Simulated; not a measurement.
The numbers below are computed, except where a source is named.
Excited configurations of At3+: one electron is placed in a higher orbital outside [Hg] 6p1. The ground configuration is [Hg] 6p2. Level of theory: Dirac Kohn-Sham, PBE, spin-unpolarised, spherical densities, finite nucleus; open shells fill j = l - 1/2 first; Fermi nuclear charge, rms radius 5.5391 fm (a radial shooting solver on a logarithmic mesh with Libxc functionals). Excitation = E - E(ground); binding = E(ion) - E, where the ion is the core of charge +4; n* = 4/sqrt(2 binding) in atomic units, and the quantum defect is n - n*.

outer orbital  excitation (eV)  binding (eV)     n*  quantum defect  eigenvalue (eV)
5f5/2                   22.006        17.894  3.488           1.512          -13.868
6d3/2                   17.804        22.096  3.139           2.861          -18.691
6f5/2                   28.616        11.284  4.392           1.608           -9.678
7s1/2                   18.040        21.860  3.156           3.844          -19.287
7p1/2                   21.535        18.365  3.443           3.557          -16.187
7d3/2                   27.327        12.573  4.161           2.839          -11.069
7f5/2                   32.226         7.674  5.326           1.674           -6.709

The Delta-SCF ionisation energy is 39.900 eV (NIST Atomic Spectra Database: 39.650 eV, semi-empirical). Self-interaction in the functional shifts the binding energies and quantum defects, so they are the method's values and not measured ones. Spin polarisation and multiplet splitting are left out, so open shells lie too high by an amount that depends on their filling.

Beside tabulated values, note that spin-unpolarised runs miss the spin-polarisation part of the exchange energy of open shells.

Cost: 9 timed runs behind this needed 0.17 to 0.19 s of wall time each (median 0.19 s), on one thread (processor not recorded).
